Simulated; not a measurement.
Reactions of CHF$_{3}$S (`FC(F)(F)S`).

Computed with an electronic-structure code on PBE0-D4/def2-TZVP structures; ΔE is electronic, products minus reactants. CCSD(T)/CBS is the MP2 limit (def2-TZVPP, def2-QZVPP) plus CCSD(T) − MP2 in def2-TZVPP, frozen cores. This one scheme is used for every species, atoms too. DFT in def2-TZVPP. B3LYP here is the variant with VWN-RPA as its local correlation; programs differ in this. No spin–orbit coupling; open shells (•) take unrestricted orbitals. Spin–orbit coupling would lower the free atoms: a little for C, F, S. One conformer a species, not always the lowest.

```csv
reaction,CCSD(T)/CBS(def2) (eV)
`FC(F)(F)S` + `F[C](F)F`• → `FC(F)(F)[S]`• + `FC(F)F`,-0.78
`FC(F)(F)S` → `F[C](F)F`• + `[SH]`•,3.50
`FC(F)(F)S` + `OBCl` → `FC(F)(F)OBCl` + H₂S,-0.11
`FC(F)(F)S` + NH₃ → `NC(F)(F)S` + H–F,-0.13
`FC(F)(F)S` → H• + `FC(F)(F)[S]`•,4.19
`FC(F)(F)S` → C• + 3 F• + H• + S•,?
`FC(F)(F)S` + `OB(O)S` → `OB(O)SC(F)(F)F` + H₂S,?
```

Q: Fill in the missing values. (An estimate is asked.)

A: the program gave: `FC(F)(F)S` → C• + 3 F• + H• + S•: +22.22 eV; `FC(F)(F)S` + `OB(O)S` → `OB(O)SC(F)(F)F` + H₂S: -0.06 eV.

Largest T1 diagnostic: 0.014, for `F[C](F)F`•.

Wall-clock times of runs on species here: PBE0-D4/def2-TZVP vibrational analysis (11 runs), 1.2 s to 2.3 min each. They ran on 2 to 4 threads of AMD EPYC 7R13 or Arm Neoverse V2 (where recorded). Some shared hosts; development build.
